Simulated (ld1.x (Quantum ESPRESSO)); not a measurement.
Before and after: TM potential for radon (Rn)

- Element: Rn
- Generator: ld1.x (Quantum ESPRESSO) 7.5
- Type: norm-conserving Troullier–Martins (Kleinman–Bylander form)
- Functional: PBEsol
- Relativity: scalar-relativistic
- Frozen core: [Xe] 4f14 5d10
- Valence charge: 8
- Reference configuration: 6s2 6p4 (charge +2)
- Partial waves: 6s (bound): rc 1.35 bohr; 6p (bound): rc 1.65 bohr; 6d channel at 0.5 Ry: rc 1.75 bohr
- Local potential: the d channel
- Core correction: none

All-electron outer shells of the reference configuration (PBEsol, scalar-relativistic, ld1.x):

```
shell  level (eV)  outermost node (bohr)  outermost maximum (bohr)
   6s      -40.63                   0.90                      1.62
   6p      -25.01                   1.04                      1.98
```

Change: functional PBE.

Cutoffs: the cutoffs (Ry, on a coarse ladder) from which the occupation-weighted sum of valence levels, in a spherical-Bessel basis at the reference potential, stays within 10 and 1 mRy of its value at 400 Ry; they do not see the model core or the augmentation charge, which bear on the density cutoff. Errors are all-electron minus pseudo energies relative to the spin-unpolarised reference configuration.

Question: How do hardness, ghosts and transferability respond?

Answer: The potential gets neither clearly harder nor softer (110 Ry and 200 Ry → 110 Ry and 200 Ry); both files keep a bound ghost (p, s); of the 6 tests that both files solve, the error grows in 3 and shrinks in 0 by more than 15 % and 0.3 meV (median size 14.4 → 14.2 meV).

```tsv
quantity	base	changed
cutoff, loose	110 Ry	110 Ry
cutoff, tight	200 Ry	200 Ry
bound ghosts	s, p	s, p
error for 6s2 6p6, meV [ΔE -32.21 → -32.13 eV]	+1.0	+4.5
error for 6s2 6p5, meV [ΔE -20.43 → -20.38 eV]	+5.1	+5.8
error for 6s2 6p3, meV [ΔE 29.77 → 29.71 eV]	-24	-23
error for 6s2 6p5.5, meV [ΔE -27.35 → -27.29 eV]	+3.6	+5.5
error for 6s2 6p2, meV [ΔE 69.44 → 69.29 eV]	-71	-64
error for 6s1 6p6, meV [ΔE -5.42 → -5.41 eV]	+32	+57
s: phases at 1.90 bohr within 0.05 rad from the reference energy up to (Ry; the scan ends near 5)	0.7	0.7
p: phases at 1.90 bohr within 0.05 rad from the reference energy up to (Ry; the scan ends near 5)	to the end of the scan	to the end of the scan
d: phases at 1.90 bohr within 0.05 rad from the reference energy up to (Ry; the scan ends near 5)	0.9	0.9
```

 A true bound ghost makes a file unfit for plane-wave use even where its test errors are small: the radial tests pick states by their node count and pass the ghost by.

Cost: of two timed runs behind this, the shorter needed 1.2 s of wall time and the longer 4.8 s, on one thread (processor not recorded).
